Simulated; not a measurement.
Calculated with an electronic-structure code (gas phase, PBE0-D4/def2-TZVP geometries, no zero-point term in ΔE). CCSD(T)/CBS is the MP2 limit (def2-TZVPP, def2-QZVPP) plus CCSD(T) − MP2 in def2-TZVPP, frozen cores. Functionals use def2-TZVPP. B3LYP here is the variant with VWN-RPA as its local correlation; programs differ in this. Each species was taken in one conformer, which may not be the lowest.

`C[SiH2][Al]([CH3])[Cl]` + `OB[SiH3]` → `C[SiH2]OB[SiH3]` + `[CH3][AlH][Cl]`  (cleavage of the Si–Al bond)

```
             level  ΔE (kcal/mol)
            PBE-D4          -14.9
           PBE0-D4          -16.7
          B3LYP-D4          -21.3
              PBE0          -16.6
             B3LYP          -21.0
     HF/def2-TZVPP          -26.7
SCS-MP2/def2-TZVPP          -23.2
    MP2/def2-QZVPP          -22.8
```

Q: What does CCSD(T)/CBS give? (An estimate is asked.)

A: Computed: -21.0 kcal/mol. The listed levels differ from it by 6.1, 4.3, -0.3, 4.4, 0.0, -5.7, -2.2, -1.8 kcal/mol.

Largest T1 diagnostic among the species: 0.014.

In def2-TZVPP, CCSD(T) changes the Hartree–Fock value by +6.1 kcal/mol (the triples alone add +0.8 kcal/mol) and MP2 changes it by +4.4 kcal/mol. From PBE to PBE0 (25 % exact exchange), in def2-TZVPP and without D4, ΔE moves by −1.9 kcal/mol.

CCSD(T)/CBS has its own doubt, a few kJ/mol and more with outer-core shells, so smaller differences from it don't rank the levels.

Wall-clock times of runs on species here (7 to 14 atoms): PBE-D4/def2-TZVPP single point (4 runs), 1.8 to 2.6 s each; CCSD(T)/def2-TZVPP single point (4 runs), 16 s to 10 min each. They ran on 2 to 4 threads of various AMD EPYC and Arm Neoverse processors (where recorded). Some hosts were shared, so the times are rough. The program was a development build.
